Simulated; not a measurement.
Results of a calculation; reference values are marked as such.
Problem. Orbital eigenvalues (eV) of the radium ion Ra+, [Rn] 7s1, of relativity; Dirac values are averaged over j with weights 2j + 1. Spin-unpolarised spherical Kohn-Sham, PBE, point nucleus unless stated (finite: rms radius 5.7211 fm), a radial shooting solver on a logarithmic mesh with Libxc functionals. A level marked "c x" has the speed of light scaled by that factor.

| shell | non-rel. |
|---|---|
| 4s | -946.09 |
| 4p | -828.41 |
| 4d | -609.79 |
| 4f | -309.23 |
| 5s | -199.72 |
| 5p | -156.29 |
| 5d | -81.941 |
| 6s | -33.656 |
| 6p | -22.334 |
| 6d (empty) | -7.3394 |
| 7s | -6.9707 |
| 7p (empty) | -4.8309 |

Give the values at the level "Dirac, c x 10".

Solution. 
shell       Dirac, c x 10  change of magnitude (%)
4s                -947.77                    +0.18
4p                -829.03                    +0.08
4d                -609.68                    -0.02
4f                -308.92                    -0.10
5s                -200.07                    +0.18
5p                -156.38                    +0.06
5d                -81.876                    -0.08
6s                -33.704                    +0.14
6p                -22.334                    0.00
6d (empty)        -7.3272                    -0.17
7s                -6.9759                    +0.07
7p (empty)        -4.8297                    -0.02

Of two timed runs behind this, the shorter took 0.11 s of wall time and the longer 0.16 s, on one thread (processor not recorded).
